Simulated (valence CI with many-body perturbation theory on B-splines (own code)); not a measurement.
Hs35+: calculated level list

Level of theory: valence CI with perturbative core correlation (CI+MBPT): five valence electrons over a frozen Dirac-Fock core [Xe] 4f14, a basis of 7 s, 7 p, 8 d, 6 f, 4 g, 1 h functions for each j, with the one-electron correlation potential Σ1 (screened to all orders), the two-electron term Σ2, the three-electron term Σ3, Breit, model QED; selected single and double excitations, second order for the rest, scaled by the run's own slope (own B-spline code, finite nucleus).

The last digits are not significant, and no measured levels were compared; by estimate large intervals hold to a few tenths of a per cent, small ones and those within an open d or f shell to about a per cent. Excitations out of the core, of the other parity, are not computed and may begin above about 120 eV (a cautious bound); beyond it only levels of the ground parity were kept, without lifetimes.

Levels 1 to 38 of 38, with energies above the lowest level, (5d3/2^4 5d5/2) J=5/2. "Leading %" is the weight of the configuration and term that name the level; weights of strongly mixed levels are sums over their largest components and can fall short. In the jj column 3d3/2^4 stands for four electrons in 3d with j = 3/2.

```csv
No.,Configuration,Term,J,E (eV),Leading %,Leading jj,Second component
1,5d5,2D,5/2,0.00,27,5d3/2^4 5d5/2 (98 %),23 % 5d5 4P
2,5d5,6S,5/2,27.04,32,5d3/2^3 5d5/2^2 (97 %),22 % 5d5 2F
3,5d5,4G,7/2,30.51,30,5d3/2^3 5d5/2^2 (99 %),24 % 5d5 2F
4,5d5,4D,3/2,30.99,38,5d3/2^3 5d5/2^2 (99 %),26 % 5d5 4P
5,5d5,2H,11/2,31.41,46,5d3/2^3 5d5/2^2 (99 %),29 % 5d5 4G
6,5d5,2G,9/2,32.72,35,5d3/2^3 5d5/2^2 (99 %),23 % 5d5 4G
7,5d5,2D,5/2,33.75,38,5d3/2^3 5d5/2^2 (98 %),22 % 5d5 4D
8,5d5,2S,1/2,34.92,35,5d3/2^3 5d5/2^2 (96 %),35 % 5d5 4P
9,5d5,2F,7/2,34.98,40,5d3/2^3 5d5/2^2 (99 %),37 % 5d5 2G
10,5d5,2D,3/2,40.32,65,5d3/2^3 5d5/2^2 (96 %),18 % 5d5 4F
11,5d5,6S,5/2,57.21,38,5d3/2^2 5d5/2^3 (97 %),25 % 5d5 2D
12,5d5,4D,7/2,59.95,52,5d3/2^2 5d5/2^3 (99 %),42 % 5d5 4G
13,5d5,4G,11/2,60.54,51,5d3/2^2 5d5/2^3 (99 %),48 % 5d5 2I
14,5d5,4G,9/2,60.91,65,5d3/2^2 5d5/2^3 (99 %),34 % 5d5 2G
15,5d5,4D,1/2,61.89,79,5d3/2^2 5d5/2^3 (99 %),19 % 5d5 2S
16,5d5,2I,13/2,62.45,100,5d3/2^2 5d5/2^3 (100 %),
17,5d5,4P,3/2,62.65,53,5d3/2^2 5d5/2^3 (99 %),36 % 5d5 4F
18,5d5,2F,5/2,62.85,42,5d3/2^2 5d5/2^3 (99 %),33 % 5d5 4D
19,5d5,2H,9/2,64.83,52,5d3/2^2 5d5/2^3 (100 %),48 % 5d5 4F
20,5d5,2G,7/2,65.34,61,5d3/2^2 5d5/2^3 (99 %),36 % 5d5 2F
21,5d5,4F,5/2,65.67,65,5d3/2^2 5d5/2^3 (99 %),26 % 5d5 2D
22,5d5,2D,3/2,65.74,82,5d3/2^2 5d5/2^3 (96 %),17 % 5d5 4D
23,5d5,4P,1/2,67.55,49,5d3/2^2 5d5/2^3 (94 %),43 % 5d5 2P
24,5d5,2G,7/2,67.93,49,5d3/2^2 5d5/2^3 (98 %),31 % 5d5 2F
25,5d5,2G,9/2,70.41,81,5d3/2^2 5d5/2^3 (99 %),10 % 5d5 2H
26,5d5,2P,3/2,74.25,74,5d3/2^2 5d5/2^3 (98 %),23 % 5d5 2D
27,5d5,2D,5/2,75.76,82,5d3/2^2 5d5/2^3 (97 %),9 % 5d5 2F
28,5d5,4P,5/2,90.88,33,5d3/2 5d5/2^4 (98 %),25 % 5d5 2F
29,5d5,2F,7/2,93.75,28,5d3/2 5d5/2^4 (99 %),26 % 5d5 4F
30,5d5,4D,3/2,94.39,32,5d3/2 5d5/2^4 (99 %),27 % 5d5 2D
31,5d5,2H,11/2,94.68,53,5d3/2 5d5/2^4 (99 %),26 % 5d5 2I
32,5d5,2G,9/2,96.29,49,5d3/2 5d5/2^4 (98 %),20 % 5d5 4F
33,5d5,2D,5/2,97.54,56,5d3/2 5d5/2^4 (98 %),23 % 5d5 2F
34,5d5,2G,7/2,98.45,48,5d3/2 5d5/2^4 (99 %),37 % 5d5 2F
35,5d5,2P,1/2,99.95,40,5d3/2 5d5/2^4 (96 %),39 % 5d5 2S
36,5d5,2D,3/2,105.02,73,5d3/2 5d5/2^4 (97 %),15 % 5d5 2P
37,5d5,2D,5/2,126.99,35,5d5/2^5 (98 %),24 % 5d5 2F
38,5d4 6s,4P,1/2,237.44,43,5d3/2^4 6s (99 %),17 % 5d4 6s 2P
```

The ionisation energy to 5d4 3P_0 of the next ion comes out as 1181 eV (NIST: 1180 ± 5 eV (theoretical)). All 38 levels together are meant to be complete up to 119.72 eV.

Cost: the run behind this needed 12 min (wall time) on one thread of Intel Xeon at 2.3 GHz. The host was shared with other jobs.
